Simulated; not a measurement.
Species: Pu IV. Configuration: [Rn] 5f4 7p1 (not the ground configuration). All-electron calculation, Dirac Kohn-Sham, PBE, spin-unpolarised, spherical densities, finite nucleus; open shells fill j = l - 1/2 first; Fermi nuclear charge, rms radius 5.8948 fm. Program: a radial shooting solver on a logarithmic mesh with Libxc functionals.

X-ray form factor f0, the Fourier transform of the density (f0(0) = 91):

sin(theta)/lambda (1/angstrom)  f0 (electrons)
0.05                                    89.915
0.1                                     87.052
0.15                                    83.183
0.2                                     78.903
0.25                                    74.549
0.3                                     70.331
0.4                                     62.791
0.5                                     56.571
0.6                                     51.361
0.8                                     42.930
1                                       36.449
1.25                                    30.210
1.5                                     25.261
2                                       18.345

Run time: the calculation behind this took 0.19 s on one thread of Arm Neoverse V2. The host was shared with other jobs, which can slow a run.
